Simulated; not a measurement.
Values are calculated unless marked as measured or tabulated.
Species: Sg I. Configuration: [Rn] 5f14 6d4 7s2.

Code: a radial shooting solver on a logarithmic mesh with Libxc functionals. Model: Dirac Kohn-Sham, BLYP, spin-unpolarised, spherical densities, finite nucleus; open shells fill j = l - 1/2 first; Fermi nuclear charge, rms radius 5.97 fm (estimated from 0.836 A^(1/3) + 0.57 fm).

Energy parts (hartree):
total: -40747.3000
kinetic: 54962.0517
electron-nucleus: -109890.5615
Hartree: 14811.7012
exchange-correlation: -630.4915

Orbitals (lengths in bohr, moments of r in powers of bohr; <r^-3> diverges for s and p1/2; r(max) is where P^2 peaks):
\begin{tabular}{lrrrrrr}
orbital & occ. & eigenvalue (hartree) & <r> & <r^4> & <r^-3> & r(max) \\ \hline
1s1/2 & 2 & -6068.294 & 0.01088 & 8.827e-08 & - & 0.006081 \\
2s1/2 & 2 & -1200.705 & 0.04470 & 0.00001101 & - & 0.03845 \\
2p1/2 & 2 & -1166.546 & 0.03523 & 5.921e-06 & - & 0.02596 \\
2p3/2 & 4 & -873.5653 & 0.04757 & 0.00001509 & 59910 & 0.03692 \\
3s1/2 & 2 & -316.3151 & 0.1176 & 0.0003930 & - & 0.1098 \\
3p1/2 & 2 & -299.9600 & 0.1093 & 0.0003217 & - & 0.1004 \\
3p3/2 & 4 & -230.0256 & 0.1313 & 0.0006320 & 15850 & 0.1218 \\
3d3/2 & 4 & -204.3656 & 0.1122 & 0.0003852 & 2860 & 0.09253 \\
3d5/2 & 6 & -191.6161 & 0.1184 & 0.0004605 & 1995 & 0.09792 \\
4s1/2 & 2 & -87.17369 & 0.2528 & 0.007494 & - & 0.2431 \\
4p1/2 & 2 & -79.34649 & 0.2488 & 0.007322 & - & 0.2377 \\
4p3/2 & 4 & -59.87444 & 0.2898 & 0.01318 & 4517 & 0.2774 \\
4d3/2 & 4 & -47.61210 & 0.2820 & 0.01279 & 788.6 & 0.2636 \\
4d5/2 & 6 & -44.29333 & 0.2934 & 0.01483 & 531.9 & 0.2741 \\
4f5/2 & 6 & -28.14757 & 0.2738 & 0.01285 & 141.7 & 0.2262 \\
4f7/2 & 8 & -27.19526 & 0.2791 & 0.01377 & 129.7 & 0.2307 \\
5s1/2 & 2 & -21.07825 & 0.5066 & 0.1149 & - & 0.4889 \\
5p1/2 & 2 & -17.70520 & 0.5179 & 0.1287 & - & 0.4957 \\
5p3/2 & 4 & -12.39139 & 0.6017 & 0.2343 & 1224 & 0.5726 \\
5d3/2 & 4 & -7.46788 & 0.6469 & 0.3350 & 187.9 & 0.5984 \\
5d5/2 & 6 & -6.69590 & 0.6740 & 0.3957 & 123.9 & 0.6213 \\
5f5/2 & 6 & -1.09918 & 0.8544 & 1.410 & 21.13 & 0.6977 \\
5f7/2 & 8 & -0.96340 & 0.8790 & 1.614 & 18.80 & 0.7124 \\
6s1/2 & 2 & -3.25417 & 1.085 & 2.471 & - & 1.001 \\
6p1/2 & 2 & -2.16327 & 1.185 & 3.673 & - & 1.068 \\
6p3/2 & 4 & -1.24794 & 1.452 & 8.553 & 192.7 & 1.279 \\
6d3/2 & 4 & -0.14216 & 2.294 & 85.03 & 12.65 & 1.692 \\
6d5/2 & 0 & -0.09438 & 2.568 & 147.5 & 7.132 & 1.823 \\
7s1/2 & 2 & -0.23546 & 3.052 & 180.9 & - & 2.557 \\
\end{tabular}

The highest occupied level is 6d3/2 at -3.868 eV. Summed over all electrons, <r^2> = 85.54 bohr^2, which gives a Langevin (diamagnetic) susceptibility term of -67.7 x 10^-6 cm^3/mol. The density falls to 0.001 e/bohr^3 at r = 4.81 bohr. For comparison, the ionisation energy in NIST's Atomic Spectra Database is 7.8 eV (semi-empirical). In exact Kohn-Sham theory the highest level is minus the ionisation energy, but local and semilocal functionals leave it too shallow, through self-interaction and a potential that decays too fast; potentials with the right tail come closer.

Beside tabulated values, note that spin-unpolarised runs miss the spin-polarisation part of the exchange energy of open shells.

The calculation behind this took 5.5 s (wall time) on one thread (processor not recorded).
